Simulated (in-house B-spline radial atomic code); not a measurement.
The outermost shell (largest non-relativistic mean radius) with and without relativity; Dirac values are averaged over j. Computed with an all-electron radial atomic-structure program (B-spline basis): non-relativistic Hartree-Fock and Dirac-Hartree-Fock, averages of the configuration (point nuclei without relativity, finite nuclei with it).

For ions that NIST doesn't list, the configuration is carried over from the isoelectronic series.

```csv
ion,configuration,outermost shell,radius non-relativistic (bohr),radius Dirac (bohr),radius change (%),level non-relativistic (eV),level Dirac (eV),spin-orbit splitting (eV)
Ca+,[Ar] 4s1,4s,3.7285,3.7138,-0.39462,-11.329,-11.373,-
Se+,[Ar] 3d10 4s2 4p3,4p,2.1406,2.1324,-0.38064,-20.040,-20.044,0.44811
Rh+,[Kr] 4d8,4d,1.5075,1.5228,1.013,-19.570,-19.215,0.44504
Sm+,[Xe] 4f6 6s1,6s,4.35,4.1401,-4.8234,-9.788,-10.292,-
Tb+,[Xe] 4f9 6s1,6s,4.2204,3.9879,-5.5081,-10.083,-10.68,-
Tm+,[Xe] 4f13 6s1,6s,4.0693,3.8048,-6.5001,-10.449,-11.188,-
Ta+,[Xe] 4f14 5d3 6s1,6s,3.5421,3.229,-8.8381,-12.259,-13.698,-
Re+,[Xe] 4f14 5d5 6s1,6s,3.3402,3.0057,-10.015,-13.056,-14.88,-
Ir+,[Xe] 4f14 5d7 6s1,6s,3.1837,2.828,-11.174,-13.721,-15.934,-
U+,[Rn] 5f3 7s2,7s,4.3474,3.8741,-10.886,-10.069,-11.374,-
Fl+,[Rn] 5f14 6d10 7s2 7p1,7p,3.4295,3.1717,-7.5182,-12.317,-13.181,5.2775
Ts+,[Rn] 5f14 6d10 7s2 7p4,7p,2.8333,2.6422,-6.7472,-16.729,-18.282,10.233
```

Run times: 24 timed runs behind this needed 0.05 to 2.5 s of wall time each (median 0.59 s), on one thread (processor not recorded).
